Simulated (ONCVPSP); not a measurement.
## Which change was made? (Am, ONCV)

```
Element                 : Am (Z = 95)
Generator               : ONCVPSP 4.0.1
Type                    : optimised norm-conserving Vanderbilt (ONCV)
Functional              : PBE
Relativity              : scalar-relativistic
Frozen core             : [Xe] 4f14 5d10
Valence charge          : 17
Reference configuration : 5f6 6s2 6p6 6d1 7s2
Partial waves           : 6s+7s: rc 2.60 bohr, ncon 5, nbas 8, qcut 4.5 1/bohr, 2 projectors; 6p: rc 2.85 bohr, ncon 4, nbas 6, qcut 3.7 1/bohr, 1 projector; 6d: rc 3.20 bohr, ncon 3, nbas 8, qcut 4.9 1/bohr, 1 projector; 5f: rc 1.20 bohr, ncon 4, nbas 8, qcut 8.8 1/bohr, 2 projectors, debl 1.6 Ha
Local potential         : polynomial inside 0.85 bohr (lpopt 5, dvloc0 0 Ha)
Core correction         : none
```

Cutoffs, loose and tight: the cutoffs (Ha) at which the residual kinetic energy of the hardest occupied pseudo-wave falls to 1 and 0.1 mHa per electron. They do not see the model core or the augmentation charge, which bear on the density cutoff. Test errors are all-electron minus pseudo excitation energies from the reference, over the configurations 5f7 6s2 6p6 6d0 7s2; 5f7 6s2 6p6 6d0 7s1; 5f7 6s2 6p6 6d0 7s0; 5f7 6s2 6p6 6d0.5 7s1.5; variants that change the core or the reference have their own tests.

The base gives: outcome: generated; cutoff, loose: 172 Ha; cutoff, tight: 197 Ha; bound ghosts: s, p, d; GHOST(+) flags above zero: s, f; largest test error (meV): +18.

Problem. After one change the result is: outcome: generated; cutoff, loose: 57 Ha; cutoff, tight: 164 Ha; bound ghosts: s, p, d; GHOST(+) flags above zero: s, f; largest test error (meV): +6.3. Which change was it?
A. s: qcut 5.5; p: qcut 4.5; d: qcut 5.9; f: qcut 10.7
B. d: rc 4.06
C. all radii scaled by about 0.76 (s 1.96, p 2.16, d 2.42, f 0.90 bohr); local potential polynomial inside 0.64 bohr (lpopt 5, dvloc0 0 Ha)

Solution. A. The others give: d: rc 4.06 → outcome: generated; cutoff, loose: 172 Ha; cutoff, tight: 197 Ha; bound ghosts: s, p, d; GHOST(+) flags above zero: s, f; largest test error (meV): -11 | all radii scaled by about 0.76 (s 1.96, p 2.16, d 2.42, f 0.90 bohr); local potential polynomial inside 0.64 bohr (lpopt 5, dvloc0 0 Ha) → outcome: failed: ERROR pspot: first pseudo wave function has node, program will stop.

Cost: 4 timed runs behind this (1 unconverged or failed) lasted 1.1 to 6.2 s of wall time each, on one thread (processor not recorded).
